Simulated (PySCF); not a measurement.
Species: C4H10As2F2.
Geometry (PBE0-D3(BJ)/def2-SVP, Å), atoms numbered from 1 in this order:
```
atom  x, y, z in Å
C1    -0.3250   -1.1885    1.1403
C2    -0.3155   -0.2166   -0.0342
As3   -1.2375    1.5299    0.3979
C4     1.1059    0.0856   -0.5201
As5    2.3004    0.9335    0.8287
C6    -1.0717   -0.8504   -1.1935
F7    -2.3460   -1.1416   -0.8433
F8    -1.1294   -0.0178   -2.2577
H9     0.2252   -0.7774    1.9984
H10   -1.3500   -1.4148    1.4632
H11    0.1623   -2.1401    0.8598
H12   -2.4529    0.8746    1.0413
H13   -0.5329    1.6501    1.7479
H14    1.0802    0.7049   -1.4268
H15    1.6041   -0.8642   -0.7863
H16    3.4901    0.9836   -0.1239
H17    1.9087    2.3706    0.5001
H18   -0.5874   -1.7902   -1.5222
```

Computed, not measured: PySCF 2.14.0, PBE0-D3(BJ)/def2-SVP geometry optimisation, gas phase.

Masses are those of the commonest isotopes; rigid-rotor values at the optimised geometry. The values belong to one conformer with, in the numbering `[CH3:1][C@@:2]([AsH2:3])([CH2:4][AsH2:5])[CH:6]([F:7])[F:8]`, C1–C2–As3–H -46° and 46°, C1–C2–C4–As5 -61°, C2–C4–As5–H 179° and -88°, C1–C2–C6–F7 59°.

(1) Give the principal moments of inertia and the rotational constants in GHz.

(2) What kind of rotor is it?

(3) What does the inertial defect say?

(4) Predict some low-J microwave lines.

(5) Estimate the classical rotational partition function at 10 K, 200 K and 500 K.

Results:

(1) Ia = 369.42, Ib = 902.18, Ic = 1047.56 u·Å²; 505379 MHz·u·Å²/I gives 1368, 560.2 and 482.4 MHz, that is A = 1.3680, B = 0.5602, C = 0.4824 GHz.

(2) An asymmetric top; Ray's κ = -0.824.

(3) Not planar: Δ = Ic − Ia − Ib = -224.05 u·Å². For a rigid frame Δ = −2 Σ m c², so Σ m c² = 112.02 u·Å² lies off the ab plane: 21.56 from hydrogen and 90.46 from heavier atoms. The atom farthest from that plane is 2.42 Å away.

(4) The dipole components are |μa| = 1.20 D, |μb| = 1.25 D, |μc| = 0.78 D. The squared components, which scale the intensities, stand as 0.91 : 1.00 : 0.39 (a : b : c). Some of the stronger lines:

| type | branch | J(Ka,Kc) | MHz | lower level (cm⁻¹) |
| --- | --- | --- | --- | --- |
| c | Q | 2(1,2) ← 2(0,2) | 735 | 0.104 |
| c | Q | 1(1,1) ← 1(0,1) | 808 | 0.035 |
| b | Q | 1(1,0) ← 1(0,1) | 886 | 0.035 |
| b | Q | 2(1,1) ← 2(0,2) | 969 | 0.104 |
| a | R | 1(0,1) ← 0(0,0) | 1043 | 0.000 |
| b | R | 1(1,1) ← 0(0,0) | 1850 | 0.000 |
| c | R | 1(1,0) ← 0(0,0) | 1928 | 0.000 |
| a | R | 2(1,2) ← 1(1,1) | 2007 | 0.062 |
| a | R | 2(0,2) ← 1(0,1) | 2080 | 0.035 |
| a | R | 2(1,1) ← 1(1,0) | 2163 | 0.064 |
| c | Q | 2(2,1) ← 2(1,1) | 2424 | 0.136 |
| b | Q | 2(2,0) ← 2(1,1) | 2429 | 0.136 |
| b | R | 2(1,2) ← 1(0,1) | 2815 | 0.035 |
| c | R | 2(1,1) ← 1(0,1) | 3049 | 0.035 |
| c | R | 2(2,1) ← 1(1,1) | 4664 | 0.062 |
| b | R | 2(2,0) ← 1(1,1) | 4670 | 0.062 |

(5) Point group C1, symmetry number σ = 1; q = (√π/σ)·√((kT/h)³/(ABC)), k/h = 20836.6 MHz/K: 8770 at 10 K, 784000 at 200 K, 3100000 at 500 K.

No frequency check. These are rigid-rotor constants of the computed structure; measured ground-state constants (B0) also hold zero-point vibration. A rigid rotor knows nothing of internal rotation, which can split or shift real lines. Quadrupole hyperfine structure (75As) is left out.

The run took about 2.2 min of CPU time (one thread, shared machine). These figures are those of the optimisation.
